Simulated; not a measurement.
The numbers below are computed, except where a source is named.
Species: Tc I. Configuration: [Ar] 3d10 4s2 4p5.5 4d5 5s2 4f0.5 (fractional occupations, a model configuration).

Level of theory: scalar-relativistic Kohn-Sham, LDA (Slater exchange, Perdew-Wang correlation), spin-polarised, spherical densities, finite nucleus; open shells are filled with parallel spins first (spin-orbit coupling, left out, can overturn this in heavy ions); Fermi nuclear charge, rms radius 4.4112 fm (a radial shooting solver on a logarithmic mesh with Libxc functionals).

Energy parts (hartree):
| part | energy |
|---|---|
| total | -4280.48978 |
| kinetic | 4418.56707 |
| electron-nucleus | -10311.80421 |
| Hartree | 1736.53298 |
| exchange-correlation | -123.78562 |

Orbitals (lengths in bohr, moments of r in powers of bohr):
| orbital | occ. | eigenvalue (hartree) | <r^4> |
|---|---|---|---|
| 1s up | 1 | -766.0794 | 6.543e-06 |
| 1s down | 1 | -766.0754 | 6.543e-06 |
| 2s up | 1 | -109.5241 | 0.001202 |
| 2s down | 1 | -109.4972 | 0.001202 |
| 2p up | 3 | -98.12108 | 0.0008595 |
| 2p down | 3 | -98.09862 | 0.0008592 |
| 3s up | 1 | -19.24291 | 0.06090 |
| 3s down | 1 | -19.22104 | 0.06071 |
| 3p up | 3 | -15.50066 | 0.06665 |
| 3p down | 3 | -15.47681 | 0.06633 |
| 3d up | 5 | -9.42444 | 0.07064 |
| 3d down | 5 | -9.39398 | 0.06997 |
| 4s up | 1 | -2.95262 | 2.390 |
| 4s down | 1 | -2.81640 | 2.373 |
| 4p up | 3 | -1.92015 | 3.806 |
| 4p down | 2.5 | -1.77905 | 3.852 |
| 4d up | 5 | -0.47322 | 18.99 |
| 4d down | 0 | -0.34434 | 27.17 |
| 4f up | 0.5 | -0.01092 | 708400 |
| 4f down | 0 | -0.00947 | 771300 |
| 5s up | 1 | -0.32937 | 157.6 |
| 5s down | 1 | -0.28028 | 209.8 |

The highest occupied level is 4f up at -0.297 eV. The configuration is held as typed, so some empty levels lie below it. The electron density at the nucleus is 1.018e+05 e/bohr^3 (large components only). Spin moment in Bohr magnetons: 6. Summed over all electrons, <r^2> = 427.1 bohr^2, which gives a Langevin (diamagnetic) susceptibility term of -338 x 10^-6 cm^3/mol. The spin density at the nucleus is 0.045 e/bohr^3 (1s -0.304, 2s -0.931, 3s 0.047, 4s -2.303, 5s 3.536).

The calculation behind this took 0.24 s (wall time) on one thread of Intel Xeon Platinum 8488C. The host was shared with other jobs.
